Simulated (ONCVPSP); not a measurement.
Building the ONCV potential for bismuth (Bi) (PBE, scalar-relativistic).

Bi (Z = 83), optimised norm-conserving Vanderbilt (ONCV), made with ONCVPSP 4.0.1 (PBE, scalar-relativistic). Core [Xe] 4f14 5d10, reference 6s2 6p3. Waves: 6s: rc 2.00 bohr, ncon 5, nbas 8, qcut 4.2 1/bohr, 2 projectors, debl 3.1 Ha; 6p: rc 2.60 bohr, ncon 4, nbas 7, qcut 3.7 1/bohr, 2 projectors, debl 2.9 Ha. Local part: polynomial inside 1.95 bohr (lpopt 3, dvloc0 -1 Ha). Core correction: none.

Q: Does this generation succeed?

A: No. ONCVPSP 4.0.1 stopped with "ERROR pspot: first pseudo wave function has node, program will stop": the optimised pseudo-wave of the first projector has a node, so the radial equation cannot be inverted for a potential. It happened in the s channel.

Timing: the ONCVPSP run behind this lasted 0.3 s of wall time on one thread (processor not recorded).
